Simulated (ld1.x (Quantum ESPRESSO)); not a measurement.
# PBE ultrasoft dataset for cerium, scalar-relativistic all-electron reference.

```json
{
 "Element": "Ce (Z = 58)",
 "Generator": "ld1.x (Quantum ESPRESSO) 7.5",
 "Type": "ultrasoft",
 "Functional": "PBE",
 "Relativity": "scalar-relativistic",
 "Frozen core": "[Kr] 4d10",
 "Valence charge": "12",
 "Reference configuration": "4f1 5s2 5p6 5d1 6s2 6p0",
 "Partial waves": "5s (bound): rcut 2.55, rcutus 2.85 bohr; 6s (bound): rcut 2.55, rcutus 2.85 bohr; 5p (bound): rcut 2.30, rcutus 2.60 bohr; 6p (bound, empty): rcut 2.30, rcutus 2.60 bohr; 5d (bound): rcut 2.25, rcutus 3.10 bohr; 5d channel at 2 Ry: rcut 2.25, rcutus 3.10 bohr; 4f (bound): rcut 0.80, rcutus 1.00 bohr; 4f channel at 0.5 Ry: rcut 0.80, rcutus 1.00 bohr",
 "Local potential": "all-electron potential smoothed inside 2.65 bohr (lloc = -2)",
 "Core correction": "a·sin(br)/r model core inside 0.50 bohr",
 "Augmentation charge": "PSQ, radius 0.70 bohr"
}
```

Task: Does the generator finish with these settings?

Result: No. ld1.x (Quantum ESPRESSO) 7.5 stopped with "chargeps: negative rho": the spherical valence density built from the smooth waves and the augmentation charge turned negative at some radius.

Time and hardware: the calculation behind this lasted 0.27 s of wall time on one thread (processor not recorded).
